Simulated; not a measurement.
A set of 12 reactions (redistribution), with CCSD(T)/CBS values in kJ/mol:

```
                                                                         reaction     ΔE
      `CB(Cl)N([SiH3])[SiH3]` + `B[SiH2]F` → `BB(C)Cl` + `F[SiH2]N([SiH3])[SiH3]`   19.5
              `CB(Cl)N([SiH3])[SiH3]` + `BCBO` → `BCB(C)Cl` + `OBN([SiH3])[SiH3]`   -3.8
              `BOC[SiH2]Cl` + `[GeH3][SnH3]` → `Cl[SiH2][SnH3]` + `BO[CH2][GeH3]`   37.7
                   `[TeH]B1CS1` + `N[SiH2][AlH2]` → `B1CS1` + `N[SiH2][AlH][TeH]`  -67.6
`C=C[SiH](O)S[SiH2]O` + `[SiH3][SiH2]I` → `C=C[SiH](O)I` + `O[SiH2]S[SiH2][SiH3]`   11.3
                            `P[SiH]1CC1` + `N[SiH2]F` → `N[SiH2]P` + `F[SiH]1CC1`   44.6
                                 `C[S][Sn][OH]` + `OBS` → `[OH][Sn][OH]` + `CSBS`   57.4
            `N[Si](N)(Cl)Cl` + `OB([SiH3])CF` → `N[Si](O)(Cl)Cl` + `NB([SiH3])CF`  -47.7
                    `CN[SiH](F)OC` + `[F][GeH3]` → `CO[SiH2]F` + `C[NH][GeH2][F]`   47.8
      `C[O][GeH2][C]#N` + `C#C[SiH2][AlH2]` → `C[O][GeH2][AlH2]` + `C#C[SiH2]C#N`  -32.5
        `BOC[SiH2]Cl` + `[NH2][AlH][CH2]Br` → `BOC[SiH2]Br` + `[NH2][AlH][CH2]Cl`   16.6
`OB[Si](F)(F)Cl` + `Cl[SiH2][NH][GeH3]` → `O[BH][GeH3]` + `F[Si](F)(Cl)N[SiH2]Cl`  -77.2
```

Isolated molecules relaxed with PBE0-D4/def2-TZVP; ΔE leaves out vibrations. CBS: MP2 limit from def2 TZ/QZ plus the TZ coupled-cluster correction, frozen cores. This one scheme is used for every species. Functionals use def2-TZVPP. Elements past krypton have def2 core potentials. For Br, Ge, I, Sn, Te outer-core shells are correlated without core-valence functions, which leaves a few kJ/mol of doubt a bond. Scalar relativity is left out up to krypton. One conformer a species, not always the lowest. Close contacts that the SMILES don't draw, and that count in the energies: Br···Al 2.84 Å in `[NH2][AlH][CH2]Br`; Cl···Al 2.70 Å in `[NH2][AlH][CH2]Cl`.

Question: Give the mean, mean absolute and largest difference (level minus CCSD(T)/CBS, kJ/mol) for: r2SCAN-D4, PBE0-D4, ωB97M-V, B2PLYP, PBE, PBE0, HF/def2-TZVPP, MP2/def2-TZVPP, CCSD/def2-TZVPP, CCSD(T)/def2-TZVPP, HF/def2-QZVPP, SCS-MP2/def2-QZVPP, HF/CBS(def2), MP2/CBS(def2). (Best estimate.)

Answer: Computed: 
| level | mean | mean absolute | largest |
| --- | --- | --- | --- |
| r2SCAN-D4 | -0.2 | 1.8 | 6.4 |
| PBE0-D4 | 1.6 | 2.3 | 5.8 |
| ωB97M-V | 0.7 | 1.9 | 6.2 |
| B2PLYP | 0.5 | 1.8 | 4.5 |
| PBE | 0.9 | 1.9 | 8.9 |
| PBE0 | 1.0 | 2.2 | 4.4 |
| HF/def2-TZVPP | -0.3 | 7.6 | 14.9 |
| MP2/def2-TZVPP | 1.2 | 2.0 | 5.8 |
| CCSD/def2-TZVPP | 1.0 | 1.9 | 4.6 |
| CCSD(T)/def2-TZVPP | 1.4 | 1.9 | 4.8 |
| HF/def2-QZVPP | -0.4 | 7.8 | -14.9 |
| SCS-MP2/def2-QZVPP | 0.2 | 2.0 | 4.7 |
| HF/CBS(def2) | -0.5 | 7.8 | -15.1 |
| MP2/CBS(def2) | -0.3 | 1.6 | 3.2 |

The largest T1 diagnostic in the set is 0.018, for `[OH][Sn][OH]` (customary mark 0.02).

CCSD(T)/CBS is a level of theory with its own doubt, and the functionals carry their triple-zeta basis error, so these figures describe this set and don't rank the functionals.

Wall times of runs on species here (5 to 15 atoms): PBE0-D4/def2-TZVPP single point (46 runs), 0.85 to 25 s each on 2 to 4 threads, plus one NVIDIA H100 GPU for 4 of the runs; B97M-V/def2-TZVPP single point (34 runs), 2.1 to 23 s each on 2 to 4 threads, plus one NVIDIA H100 GPU for 3 of the runs; wB97M-V/def2-TZVPP single point (46 runs), 2.9 to 37 s each on 2 to 4 threads, plus one NVIDIA H100 GPU for 4 of the runs; PBE0-D4/def2-TZVP relaxation (46 runs), 6 s to 2.8 min each on 2 to 4 threads, plus one NVIDIA H100 GPU for 5 of the runs; CCSD(T)/def2-TZVPP single point (46 runs), 4.8 s to 16 min each on 2 to 4 threads, plus one NVIDIA H100 GPU for 5 of the runs; CCSD(T)/def2-QZVPP single point (3 runs), 26 s to 8.2 min each on 2 to 3 threads, plus one NVIDIA H100 GPU for 2 of the runs. They ran on various AMD EPYC, Arm Neoverse and Intel Xeon processors (where recorded). Some hosts and some GPUs were shared with other jobs. The program was a development build.
